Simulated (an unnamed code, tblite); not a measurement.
Cost and result up the ladder for (OMe)2Ti(OSiH2)2O (C₂H₁₀O₅Si₂Ti) (20 atoms). Total charge 0; singlet. Geometry: PBE-D4/def2-SVP.

```xyz
20

Ti    0.2682    0.0650    0.2790
O    -0.8314   -0.6763    1.4577
C    -1.9452   -1.3361    1.9773
O     1.8092    0.5281    1.0585
C     2.5554    0.5658    2.2390
O     0.5471   -1.0619   -1.1308
Si    0.1817   -0.9712   -2.7643
O    -0.5951    0.4864   -3.0644
Si   -0.9870    1.8127   -2.1118
O    -0.5248    1.4974   -0.5323
H    -1.7945   -1.5636    3.0563
H    -2.1259   -2.2969    1.4444
H    -2.8603   -0.7090    1.8826
H     2.8130    1.6157    2.5060
H     3.5090    0.0040    2.1170
H     1.9980    0.1185    3.0944
H    -0.7413   -2.0931   -3.1401
H     1.4476   -1.0191   -3.5680
H    -0.2515    3.0147   -2.6271
H    -2.4722    2.0191   -2.1735
```

The unnamed code on 2 threads of AMD EPYC 7R13 on a shared host and a share (18 GiB) of an NVIDIA H100 80GB HBM3; xTB runs through tblite. Times are rough, summed over both states, and most runs start from the orbitals of an earlier one. PBE0-D4/def2-TZVP serves as the yardstick here, not as an exact answer. The other state is a doublet.

The xTB rows come from tblite. HOMO above LUMO, or a gap near zero within one spin, warns that the state may not be the lowest or that an electron is smeared out.

Raw xTB energies of ions are shifted by several eV.

```
                         level  functions  wall time  vertical IE (eV)  difference from PBE0-D4/def2-TZVP (eV)                                     remarks
                      GFN2-xTB         65          –             12.93                                    3.24                                           –
                      GFN1-xTB         75          –             13.73                                    4.04                                           –
PBE-D4/def2-TZVP (with forces)        396       10 s              8.91                                   -0.78  gap within one spin near zero (+1 doublet)
              B97M-V/def2-TZVP        396       24 s              9.28                                   -0.41                                           –
             PBE0-D4/def2-TZVP        396       24 s              9.69                                    0.00                                           –
```
